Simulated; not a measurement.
Vertical ionisation energy (eV) of eight silicon and germanium compounds: PBE beside CAM-B3LYP, computed with an electronic-structure code for isolated molecules in the bases named; differences from unrounded values. The eight are the first of their class met in an unordered collection, after screening for sound electronic states; none was chosen by its value. Functionals give these values as differences of separate SCF runs (ΔSCF), EOM-CCSD as a root; each molecule has one DFT geometry for both levels.

```csv
molecule,basis,CAM-B3LYP,PBE,difference
"C2H7ClSi3, SMILES C=C1[SiH2][SiH2][Si@H]1Cl",def2-SVPD,9.23,[?],[?]
"C₂H₅ClOSi, SMILES [Si@H](O)(C=C)Cl",def2-SVPD,10.64,10.15,-0.49
"C2H9NOSi2, SMILES CN1C[Si@@H](O)[SiH2]1",def2-SVPD,8.19,7.98,-0.20
"Si(H)2(Me)(NHMe) (C₂H₉NSi), SMILES C[SiH2]NC",def2-SVPD,8.85,[?],[?]
"C₄H₅NSi, SMILES C1C[SiH2]C=1C#N",def2-TZVPD,10.12,9.88,-0.24
"C₃H₉NSi₂, SMILES [SiH3][C@H]1[SiH2]C(C)=N1",def2-SVPD,8.84,[?],[?]
"H8N2Si3, SMILES N[SiH]1[SiH2]N[SiH2]1",def2-TZVPD,8.39,8.04,-0.35
"H7NO2Si2, SMILES [Si](O)(N)(O)[SiH3]",def2-TZVPD,9.68,9.20,-0.47
```

Problem. Complete the blanks. (The exact figures need the calculation; the answer reports its results.)

Solution. 
- Si(H)2(Me)(NHMe) (C₂H₉NSi), SMILES C[SiH2]NC, PBE: 8.51
- Si(H)2(Me)(NHMe) (C₂H₉NSi), SMILES C[SiH2]NC, difference: -0.33
- C2H7ClSi3, SMILES C=C1[SiH2][SiH2][Si@H]1Cl, PBE: 8.84
- C2H7ClSi3, SMILES C=C1[SiH2][SiH2][Si@H]1Cl, difference: -0.39
- C₃H₉NSi₂, SMILES [SiH3][C@H]1[SiH2]C(C)=N1, PBE: 8.55
- C₃H₉NSi₂, SMILES [SiH3][C@H]1[SiH2]C(C)=N1, difference: -0.29

PBE lies below CAM-B3LYP in 8 and above it in 0 of the eight; the mean signed difference is -0.35 and the largest -0.49 eV.
